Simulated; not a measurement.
Q: All-electron atom: the seaborgium ion Sg4+ in [Rn] 5f14 6d2. Method: Dirac Kohn-Sham, RPBE, spin-unpolarised, spherical densities, finite nucleus; open shells are shared between the two j in proportion to 2j + 1; Fermi nuclear charge, rms radius 5.97 fm (estimated from 0.836 A^(1/3) + 0.57 fm); computed with a radial shooting solver on a logarithmic mesh with Libxc functionals.

Spin-orbit splittings of the eigenvalues, e(l+1/2) - e(l-1/2), with zeta = 2 splitting/(2l+1) and mean radii in bohr:

| shell | occ. | splitting (eV) | zeta (eV) | <r> j=l-1/2 | <r> j=l+1/2 |
|---|---|---|---|---|---|
| 2p | 6 | 7970 | 5314 | 0.03523 | 0.04757 |
| 3p | 6 | 1903 | 1268 | 0.1093 | 0.1313 |
| 3d | 10 | 346.8 | 138.7 | 0.1122 | 0.1184 |
| 4p | 6 | ? | ? | 0.2488 | 0.2897 |
| 4d | 10 | 90.31 | 36.12 | 0.2820 | 0.2933 |
| 4f | 14 | 25.91 | 7.404 | 0.2738 | 0.2791 |
| 5p | 6 | 144.2 | 96.16 | 0.5182 | 0.6018 |
| 5d | 10 | 20.97 | 8.386 | 0.6470 | 0.6740 |
| 5f | 14 | 3.721 | 1.063 | 0.8480 | 0.8706 |
| 6p | 6 | 25.77 | 17.18 | 1.173 | 1.408 |
| 6d | 2 | 2.130 | 0.8518 | 1.839 | 1.929 |

Estimate the 4p splitting.

A: 529.7 eV (zeta = 353.2 eV).

Timing: the calculation behind this took 0.28 s of wall time on one thread of Arm Neoverse N1. The host was shared, so the time is rough.
